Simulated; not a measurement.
Species: the nitrogen ion N2+. Configuration: [He] 2s2 2p1 (the NIST ground configuration).

Method: Dirac Kohn-Sham, PBEsol, spin-unpolarised, spherical densities, finite nucleus; open shells fill j = l - 1/2 first; Fermi nuclear charge, rms radius 2.5582 fm; computed with a radial shooting solver on a logarithmic mesh with Libxc functionals.

Energy parts (hartree):
total: -52.68948
kinetic: 52.61699
electron-nucleus: -118.11745
Hartree: 18.30870
exchange-correlation: -5.49771

Orbitals (lengths in bohr, moments of r in powers of bohr):
| orbital | occ. | eigenvalue (hartree) | <r> |
|---|---|---|---|
| 1s1/2 | 2 | -15.51329 | 0.2299 |
| 2s1/2 | 2 | -1.79914 | 1.173 |
| 2p1/2 | 1 | -1.37364 | 1.139 |
| 2p3/2 | 0 | -1.37256 | 1.140 |

The highest occupied level is 2p1/2 at -37.379 eV. The density falls to 0.001 e/bohr^3 at r = 2.69 bohr. The electron density at the nucleus is 213.2 e/bohr^3. For comparison, the ionisation energy in NIST's Atomic Spectra Database is 47.445 eV (semi-empirical). In exact Kohn-Sham theory the highest level is minus the ionisation energy, but local and semilocal functionals leave it too shallow, through self-interaction and a potential that decays too fast; potentials with the right tail come closer.

Beside tabulated values, note that spin-unpolarised runs miss the spin-polarisation part of the exchange energy of open shells.

The run behind this took 0.04 s on one thread (processor not recorded).
